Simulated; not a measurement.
Reactions of CH3Cl2ISi (`C[Si](Cl)(Cl)I`).

Program: an electronic-structure code. Geometries: PBE0-D4/def2-TZVP. ΔE: electronic, gas phase. CBS: MP2 limit from def2 TZ/QZ plus the TZ coupled-cluster correction, frozen cores. This one scheme is used for every species. DFT in def2-TZVPP. Triplets are unrestricted, without spin–orbit coupling. def2 core potentials past Kr. For I outer-core shells are correlated without core-valence functions, which leaves a few kJ/mol of doubt a bond. Each species was taken in one conformer, which may not be the lowest.

```tsv
reaction	CCSD(T)/CBS(def2) (kcal/mol)
`C[Si](Cl)(Cl)I` → `Cl[Si]Cl` + `CI`	69.3
`C[Si](Cl)(Cl)I` → `[CH2]` (triplet) + `Cl[SiH](Cl)I`	118.5
`C[Si](Cl)(Cl)I` + H–F → `F[Si](Cl)(Cl)I` + CH₄	-29.0
`C[Si](Cl)(Cl)I` + `FC[SiH2][SiH3]` → `C[Si]([SiH3])(Cl)Cl` + `FC[SiH2]I`	0.1
`C[Si](Cl)(Cl)I` + `C[Si](F)(F)I` → `Cl[Si](Cl)(I)I` + `C[Si](C)(F)F`	?
`C[Si](Cl)(Cl)I` + silicon tetrachloride → `Cl[Si](Cl)(Cl)I` + `C[Si](Cl)(Cl)Cl`	0.0
`C[Si](Cl)(Cl)I` + `CC(C)CF` → `C[Si](C)(Cl)Cl` + `CC(I)CF`	?
`C[Si](Cl)(Cl)I` + `CCCO` → `Cl[SiH](Cl)I` + `CCCOC`	23.8
```

Question: Fill in the missing values. (Estimate.)

Answer: The calculation gave: `C[Si](Cl)(Cl)I` + `C[Si](F)(F)I` → `Cl[Si](Cl)(I)I` + `C[Si](C)(F)F`: +3.1 kcal/mol; `C[Si](Cl)(Cl)I` + `CC(C)CF` → `C[Si](C)(Cl)Cl` + `CC(I)CF`: +17.5 kcal/mol.

Largest T1 diagnostic: 0.013, for `Cl[Si]Cl`.

Wall-clock times of runs on species here (2 to 15 atoms): PBE0-D4/def2-TZVPP single point (22 runs), 0.15 to 5.5 s each; PBE0-D4/def2-TZVP vibrational analysis (19 runs), 1.2 s to 3.6 min each. They ran on 2 to 4 threads of various AMD EPYC, Arm Neoverse and Intel Xeon processors (where recorded). Some hosts were shared, and the program was a development build.
